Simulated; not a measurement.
Values are calculated unless marked as measured or tabulated.
Fr70+, 17 electrons, occupied as [Ne] 3s2 3p5.

Level of theory: Dirac Kohn-Sham, BLYP, spin-unpolarised, spherical densities, finite nucleus; open shells fill j = l - 1/2 first; Fermi nuclear charge, rms radius 5.6951 fm (a radial shooting solver on a logarithmic mesh with Libxc functionals).

Energy parts (eV):
part                       energy
total                  -501865.50
kinetic                 622835.56
electron-nucleus      -1165757.12
Hartree                  46977.64
exchange-correlation     -5921.58

Orbitals (lengths in bohr, moments of r in powers of bohr; r(90%) holds 90 % of the orbital's charge):
orbital  occ.  eigenvalue (eV)  r(90%)
1s1/2       2        -107100.7  0.0273
2s1/2       2        -24281.65  0.0959
2p1/2       2        -23663.74  0.0834
2p3/2       4        -20702.61  0.0955
3s1/2       2        -9606.371   0.220
3p1/2       2        -9372.807   0.210
3p3/2       3        -8586.759   0.229

The highest occupied level is 3p3/2 at -8586.8 eV. The density falls to 0.001 e/bohr^3 at r = 0.49 bohr. For comparison, the ionisation energy in NIST's Atomic Spectra Database is 8640 eV (theoretical). In exact Kohn-Sham theory the highest level is minus the ionisation energy, but local and semilocal functionals leave it too shallow, through self-interaction and a potential that decays too fast; potentials with the right tail come closer. Summed over all electrons, <r^2> = 0.2128 bohr^2, which gives a Langevin (diamagnetic) susceptibility term of -0.169 x 10^-6 cm^3/mol. The electron density at the nucleus is 4.074e+06 e/bohr^3.

Beside tabulated values, note that spin-unpolarised runs miss the spin-polarisation part of the exchange energy of open shells.

Run time: the run behind this took 5.3 s of wall time on one thread (processor not recorded).
